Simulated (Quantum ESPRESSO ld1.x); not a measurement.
The numbers below are computed, except where a source is named.
Am XXVI, 70 electrons, occupied as [Xe] 4f14 5d2 (the NIST ground configuration). Code: ld1.x of Quantum ESPRESSO 7.5. Model: scalar-relativistic Kohn-Sham, LDA (Slater exchange, VWN5 correlation), spin-polarised, spherical densities, point nucleus; open shells are filled with parallel spins first.

X-ray form factor f0, the Fourier transform of the density (f0(0) = 70):

| sin(theta)/lambda (1/angstrom) | f0 (electrons) |
|---|---|
| 0.05 | 69.830 |
| 0.1 | 69.326 |
| 0.15 | 68.502 |
| 0.2 | 67.380 |
| 0.25 | 65.992 |
| 0.3 | 64.374 |
| 0.4 | 60.607 |
| 0.5 | 56.410 |
| 0.6 | 52.088 |
| 0.8 | 43.937 |
| 1 | 37.116 |
| 1.25 | 30.465 |
| 1.5 | 25.363 |
| 2 | 18.456 |

Cost: the calculation behind this needed 0.96 s of wall time on one thread (processor not recorded).
